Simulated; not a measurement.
CH$_{10}$BNSi$_{2}$, SMILES `BN([SiH3])[SiH2]C`, relaxed with RKS PBE-D4/def2-SVP from a rough embedded geometry. The force threshold is 0.03 eV/Å; the program also tests the step.

The species carries charge 0 and has multiplicity 1.

Start:

```xyz
15

B     0.747    1.533   -0.249
N     0.826    0.078    0.142
Si    1.734   -0.713   -1.149
Si   -0.791   -0.588    0.075
C    -1.813    0.027    1.580
H     0.218    1.941   -1.200
H     1.143    2.376    0.546
H     1.102   -0.479   -2.495
H     3.154   -0.126   -1.213
H     1.894   -2.154   -0.892
H    -1.505   -0.287   -1.099
H    -0.711   -2.076    0.243
H    -1.299   -0.207    2.577
H    -1.898    1.129    1.539
H    -2.802   -0.454    1.596
```

| step | energy (eV) | largest force (eV/Å) | largest move (Å) |
| --- | --- | --- | --- |
| 1 | -19101.4807 | 3.099 | 0.000 |
| 2 | -19101.8332 | 1.354 | 0.116 |
| 3 | -19101.9455 | 0.312 | 0.088 |
| 4 | -19102.0006 | 0.197 | 0.200 |
| 5 | -19102.0776 | 0.278 | 0.200 |
| 6 | -19102.1441 | 0.515 | 0.171 |
| 7 | -19102.3161 | 0.607 | 0.195 |
| 8 | -19102.4981 | 0.621 | 0.194 |
| 9 | -19102.6693 | 0.577 | 0.195 |
| 10 | -19102.7968 | 0.454 | 0.196 |
| 11 | -19102.8638 | 0.368 | 0.200 |
| 12 | -19102.9355 | 0.180 | 0.200 |
| 13 | -19102.9405 | 0.236 | 0.152 |
| 14 | -19102.9542 | 0.122 | 0.162 |
| 15 | -19102.9582 | 0.106 | 0.086 |
| 16 | -19102.9591 | 0.102 | 0.035 |
| 17 | -19102.9606 | 0.039 | 0.026 |
| 18 | -19102.9614 | 0.012 | 0.037 |
| 19 | -19102.9618 | 0.010 | 0.055 |

End:

```xyz
15

B     0.615    1.716   -0.459
N     0.492    0.305   -0.516
Si    1.882   -0.762   -0.846
Si   -1.133   -0.405   -0.224
C    -1.628   -0.201    1.578
H    -0.382    2.390   -0.240
H     1.697    2.255   -0.623
H     1.686   -1.482   -2.153
H     3.129    0.069   -0.892
H     1.988   -1.798    0.243
H    -2.127    0.250   -1.140
H    -1.026   -1.865   -0.583
H    -0.893   -0.697    2.244
H    -1.673    0.873    1.847
H    -2.625   -0.649    1.765
```

Hardware: 2 threads of an AMD EPYC 7R13 on a shared host. Wall time 43 s, peak host memory 0.23 GiB.
